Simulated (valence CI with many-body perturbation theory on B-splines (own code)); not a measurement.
**Valence orbitals of Cm⁸³⁺**

Method: valence CI with perturbative core correlation (CI+MBPT): three valence electrons over a frozen Dirac-Fock core [Ne], radial functions for each j: 11 s, 11 p, 10 d, 8 f, 5 g, 2 h, with the one-electron correlation potential Σ1 (screened to all orders), the two-electron term Σ2, the three-electron term Σ3, Breit, model QED; selected single and double excitations, second order for the rest, scaled by the run's own slope (own B-spline code, finite nucleus).

The last digits are not significant, and no measured levels were compared; by estimate large intervals hold to a few tenths of a per cent, small ones and those within an open d or f shell to about a per cent.

These are the spectroscopic orbitals of the CI (the correlating ones are not listed), shaped by the core and the other valence electrons. h is the expectation value of the core's Dirac-Fock operator, without the valence repulsion; Σ1 is computed up to l = 3 at one energy for each symmetry, that of its lowest orbital but kept below the first core excitation, so for empty shells it is not the orbital's own correlation shift; Breit and QED include the response of the core, and the two lowest orbitals of each symmetry also the frequency dependence of Breit exchange, which makes a step in that column.

| Orbital | h (hartree) | Σ1 (cm⁻¹) | Breit (cm⁻¹) | QED (cm⁻¹) | ⟨r⟩ (bohr) |
| --- | --- | --- | --- | --- | --- |
| 3s1/2 | -498.94 | -8801 | 130438 | 115940 | 0.1288 |
| 4s1/2 | -268.69 | -2974 | 49814 | 46281 | 0.2410 |
| 5s1/2 | -167.24 | -1368 | 23530 | 22621 | 0.3894 |
| 6s1/2 | -113.92 | -747 | 13091 | 12702 | 0.5733 |
| 7s1/2 | -82.527 | -453 | 8023 | 7826 | 0.7929 |
| 8s1/2 | -62.509 | -296 | 5270 | 5158 | 1.048 |
| 3p1/2 | -489.84 | -11899 | 220199 | 20143 | 0.1197 |
| 4p1/2 | -264.97 | -3983 | 84245 | 7974 | 0.2332 |
| 5p1/2 | -165.39 | -1846 | 39727 | 3929 | 0.3826 |
| 6p1/2 | -112.88 | -1011 | 22169 | 2215 | 0.5676 |
| 7p1/2 | -81.88 | -615 | 13612 | 1368 | 0.7883 |
| 8p1/2 | -62.081 | -402 | 8953 | 904 | 1.045 |
| 3p3/2 | -440.18 | -8427 | 99369 | 23556 | 0.1352 |
| 4p3/2 | -244.67 | -3059 | 39552 | 9661 | 0.2540 |
| 5p3/2 | -155.22 | -1467 | 22825 | 4859 | 0.4087 |
| 6p3/2 | -107.09 | -819 | 12961 | 2777 | 0.5992 |
| 7p3/2 | -78.279 | -505 | 8056 | 1733 | 0.8253 |
| 8p3/2 | -59.691 | -333 | 5348 | 1154 | 1.087 |
| 3d3/2 | -430.49 | -11207 | 91304 | -1442 | 0.1144 |
| 4d3/2 | -240.98 | -3291 | 34106 | -183 | 0.2347 |
| 5d3/2 | -153.42 | -1490 | 16398 | -11.0 | 0.3906 |
| 6d3/2 | -106.07 | -813 | 9180 | 17.2 | 0.5822 |
| 7d3/2 | -77.647 | -495 | 5660 | 19.2 | 0.8096 |
| 3d5/2 | -420.03 | -8694 | 43223 | 3619 | 0.1189 |
| 4d5/2 | -236.47 | -2524 | 15626 | 1859 | 0.2403 |
| 5d5/2 | -151.1 | -1146 | 7819 | 1017 | 0.3974 |
| 6d5/2 | -104.73 | -628 | 4382 | 606 | 0.5903 |
| 7d5/2 | -76.803 | -384 | 2707 | 388 | 0.8190 |
| 4f5/2 | -234.64 | -2631 | 3518 | -647 | 0.2075 |
| 5f5/2 | -150.19 | -1288 | 2423 | -328 | 0.3654 |
| 6f5/2 | -104.21 | -728 | 1471 | -188 | 0.5591 |
| 7f5/2 | -76.479 | -452 | 979 | -117 | 0.7885 |
| 4f7/2 | -232.67 | -2360 | 1225 | 431 | 0.2104 |
| 5f7/2 | -149.17 | -1143 | 830 | 225 | 0.3687 |
| 6f7/2 | -103.62 | -644 | 480 | 132 | 0.5628 |
| 7f7/2 | -76.108 | -399 | 319 | 84.4 | 0.7928 |
| 5g7/2 | -149.03 |  | 85.5 | -180 | 0.3226 |
| 6g7/2 | -103.53 |  | 84.4 | -106 | 0.5170 |
| 7g7/2 | -76.05 |  | 64.4 | -66.9 | 0.7471 |
| 5g9/2 | -148.44 |  | 23.3 | 139 | 0.3247 |
| 6g9/2 | -103.19 |  | 22.8 | 80.2 | 0.5193 |
| 7g9/2 | -75.833 |  | 16.6 | 50.5 | 0.7498 |
| 6h9/2 | -103.18 |  |  |  | 0.4603 |
| 6h11/2 | -102.95 |  |  |  | 0.4620 |

Among the shells of the start configuration 3s2 3p1, Σ1 is largest in size for 3p1/2, where it is 0.011 % of h.

Lowest root of each symmetry, sizes in configuration state functions:

| J | Parity | Roots | Reference | Variational | Second order | Change by selected CI (cm⁻¹) | Change by second order (cm⁻¹) |
| --- | --- | --- | --- | --- | --- | --- | --- |
| 1/2 | even | 18 | 97 | 11005 | 9444 | -9733 | 0 |
| 3/2 | even | 23 | 153 | 16356 | 16192 | -6479 | 0 |
| 5/2 | even | 21 | 158 | 18473 | 17983 | -7457 | -1 |
| 7/2 | even | 12 | 115 | 16637 | 15074 | -7663 | -1 |
| 9/2 | even | 8 | 72 | 13259 | 20237 | -6944 | -2 |
| 11/2 | even | 2 | 28 | 6975 | 14468 | -11821 | -3 |
| 1/2 | odd | 17 | 90 | 10049 | 9459 | -9679 | 0 |
| 3/2 | odd | 24 | 144 | 16439 | 19492 | -8255 | 0 |
| 5/2 | odd | 20 | 143 | 17753 | 18648 | -8466 | -1 |
| 7/2 | odd | 14 | 110 | 16098 | 16776 | -8788 | -1 |
| 9/2 | odd | 7 | 61 | 12204 | 14906 | -5123 | -2 |
| 11/2 | odd | 3 | 26 | 8828 | 17508 | -9791 | -2 |

Time and hardware: the calculation behind this took 1.7 min on one thread of Arm Neoverse N1. The host was shared, so the time is rough.
